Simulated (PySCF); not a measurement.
B(H)3(CO) (CH3BO), SMILES B.[C-]#[O+] (of its parts, which are bonded in the computed structure), neutral, multiplicity 1. Atoms are numbered in the order given.

```xyz
6

B      0.0000     0.0000    -1.3296
H     -1.0163    -0.5868    -1.6486
H      0.0000     1.1735    -1.6486
H      1.0163    -0.5868    -1.6486
O      0.0000     0.0000     1.3182
C      0.0000     0.0000     0.1747
```

Geometry: PBE-D3(BJ)/def2-TZVP. The isomer is the one that the SMILES or the coordinates give; other isomers of the formula were not compared.

Two levels are set side by side: PBE/pcSseg-2 (PySCF) and PBE0/pcSseg-2 (PySCF). GIAO shifts against BF3 (¹¹B), H2O (¹⁷O), TMS (¹H), TMS (¹³C) at the same level; non-relativistic, no solvent, atoms listed together averaged. Differences are taken from unrounded values.

```json
[
 {"quantity": "δ(¹¹B) of B1 (ppm)", "PBE0": "-72.2", "PBE": "-76.1", "PBE minus PBE0": "-3.9"},
 {"quantity": "δ(¹H) of H2, H3, H4 (ppm)", "PBE0": "1.66", "PBE": "1.71", "PBE minus PBE0": "0.05"},
 {"quantity": "δ(¹⁷O) of O5 (ppm)", "PBE0": "370.6", "PBE": "367.7", "PBE minus PBE0": "-2.8"},
 {"quantity": "δ(¹³C) of C6 (ppm)", "PBE0": "203.4", "PBE": "197.4", "PBE minus PBE0": "-6.0"}
]
```

Rough cost on one machine, each run with all the roots and properties that it gave: PBE0 against PBE within a factor of 2.
